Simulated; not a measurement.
C₃H₈SSi (`C=C(C)S[SiH3]`), relaxed with RKS PBE0-D4/def2-TZVP from a PBE-D4/def2-SVP geometry. The force threshold is 0.005 eV/Å; the program also tests the step.

Total charge 0; spin multiplicity 1.

Start:

```xyz
13

C    -1.836   -0.657    0.342
C    -0.639   -0.096    0.603
C     0.443   -0.723    1.436
S    -0.315    1.590    0.012
Si    0.976    1.137   -1.661
H    -2.088   -1.653    0.744
H    -2.590   -0.140   -0.269
H     0.143   -1.731    1.785
H     1.390   -0.821    0.862
H     0.674   -0.092    2.319
H     0.263    0.326   -2.709
H     1.366    2.475   -2.220
H     2.214    0.387   -1.243
```

| step | energy (eV) | largest force (eV/Å) | largest move (Å) |
| --- | --- | --- | --- |
| 1 | -21945.2530 | 0.593 | 0.000 |
| 2 | -21945.3131 | 0.171 | 0.039 |
| 3 | -21945.3168 | 0.109 | 0.027 |
| 4 | -21945.3184 | 0.075 | 0.020 |
| 5 | -21945.3186 | 0.030 | 0.017 |
| 6 | -21945.3190 | 0.024 | 0.011 |
| 7 | -21945.3192 | 0.040 | 0.018 |
| 8 | -21945.3199 | 0.104 | 0.091 |
| 9 | -21945.3205 | 0.078 | 0.028 |
| 10 | -21945.3213 | 0.108 | 0.172 |
| 11 | -21945.3220 | 0.084 | 0.021 |
| 12 | -21945.3229 | 0.049 | 0.012 |
| 13 (rejected) | -21945.3222 | 0.223 | 0.004 |
| 14 | -21945.3231 | 0.017 | 0.002 |
| 15 | -21945.3232 | 0.045 | 0.021 |
| 16 | -21945.3235 | 0.022 | 0.012 |
| 17 | -21945.3238 | 0.020 | 0.028 |
| 18 | -21945.3242 | 0.040 | 0.095 |
| 19 | -21945.3244 | 0.024 | 0.008 |
| 20 | -21945.3246 | 0.014 | 0.017 |
| 21 | -21945.3247 | 0.015 | 0.045 |
| 22 | -21945.3248 | 0.012 | 0.017 |
| 23 | -21945.3248 | 0.008 | 0.003 |
| 24 | -21945.3248 | 0.002 | 0.002 |

End:

```xyz
13

C    -1.602   -0.661    0.162
C    -0.516   -0.065    0.638
C     0.429   -0.686    1.612
S    -0.115    1.614    0.152
Si    0.805    1.112   -1.702
H    -1.852   -1.672    0.467
H    -2.267   -0.165   -0.534
H     0.110   -1.695    1.878
H     1.439   -0.731    1.196
H     0.490   -0.083    2.523
H    -0.189    0.598   -2.679
H     1.420    2.360   -2.221
H     1.849    0.076   -1.493
```

It took 100 s on 4 threads of an Arm Neoverse V1 on a shared host, with 0.63 GiB of host memory at the peak.
